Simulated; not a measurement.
Polarisabilities and homonuclear dispersion coefficients (atomic units). All-electron calculation, scalar-relativistic Kohn-Sham, LDA (Slater exchange, Perdew-Wang correlation), spin-polarised, spherical densities, finite nucleus; open shells are filled with parallel spins first (spin-orbit coupling, left out, can overturn this in heavy ions); Fermi nuclear charge, rms radius of each element as measured or else 0.836 A^(1/3) + 0.57 fm. Program: a radial shooting solver on a logarithmic mesh with Libxc functionals. Response by self-consistent Sternheimer equations with the Hartree and adiabatic LDA kernel, the relativistic mass of each level held fixed and spin-orbit coupling left out. For heavy and open-shell atoms this level of theory can miss by tens of per cent. "Uncoupled" leaves out the induced potential. Quadrupole and octupole values are given only where no p, d or f shell is open.

species      configuration  alpha1 (bohr^3)  alpha1, uncoupled  alpha2 (bohr^5)  alpha3 (bohr^7)     C6     C8  recommended alpha1
Sg       [Rn] 5f14 6d4 7s2            61.48              127.5                -                -  793.7      -            40 +/- 4
Pu            [Rn] 5f6 7s2            142.1              302.5                -                -      -      -          132 +/- 20
Si2+              [Ne] 3s2            11.21              19.11            35.26            178.2  37.71  747.6                   -
Cf+          [Rn] 5f10 7s1            49.11              84.43                -                -  438.5      -                   -
Nd+           [Xe] 4f4 6s1            83.98              149.4                -                -  771.5      -                   -
Ne+           [He] 2s2 2p5            1.408              1.661                -                -  2.476      -                   -
Co            [Ar] 3d7 4s2            49.20              89.60                -                -  405.7      -            55 +/- 4
Pr3+              [Xe] 4f2            7.319              13.17                -                -  44.13      -                   -
La            [Xe] 5d1 6s2            184.7              360.5                -                -   3265      -          215 +/- 20

Recommended values: Schwerdtfeger and Nagle, table of static dipole polarisabilities (2023 update), measured or computed.

Time and hardware: 9 timed runs behind this needed 0.53 to 9.7 s of wall time each (median 2.9 s), on one thread (processor not recorded).
